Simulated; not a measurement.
Results of a calculation; reference values are marked as such.
All-electron atom: Rh5+ in [Kr] 4d(3/2: 3, 5/2: 0) 5p(1/2: 1, 3/2: 0) (not the ground configuration). Code: a radial shooting solver on a logarithmic mesh with Libxc functionals. Model: Dirac Kohn-Sham, BLYP, spin-unpolarised, spherical densities, finite nucleus; Fermi nuclear charge, rms radius 4.4945 fm.

Normalised radial functions P(r) = r R(r) (large component), r in bohr:

```
   r/bohr * 4s1/2, o 4d3/2 (the largest magnitude, 1.18, reaches the edge; | marks zero, & curves that meet)
  0.00169                             o *
 0.002236                             o *
 0.002958                             o *
 0.003914                             o  *
 0.005179                             o   *
 0.006853                             o    *
 0.009067                             o    *
    0.012                             o     *
  0.01587                             o     *
    0.021                             o     *
  0.02779                             o   *
  0.03677                             |&
  0.04865                           * |o
  0.06437                      *      | o
  0.08517                   *         |   o
   0.1127                    *        |     o
   0.1491                          *  |        o
   0.1973                             |     *    o
    0.261                             |           o *
   0.3454                             |       o    *
    0.457                             o*
   0.6046             *     o         |
      0.8  *       o                  |
    1.059    * o                      |
    1.401          o    *             |
    1.853                 o      *    |
    2.452                        o   *|
    3.244                            o*
    4.293                             &
     5.68                             &
    7.515                             &
```

4s1/2: eigenvalue -158.90 eV, 3 radial nodes at r = 0.0411, 0.165, 0.465 bohr, <r> = 0.952 bohr, 90 % of the charge inside 1.37 bohr. 4d3/2: eigenvalue -76.293 eV, 1 radial node at r = 0.458 bohr, <r> = 1.22 bohr, 90 % of the charge inside 1.85 bohr.

Timing: the calculation behind this needed 0.16 s (wall time) on one thread (processor not recorded).
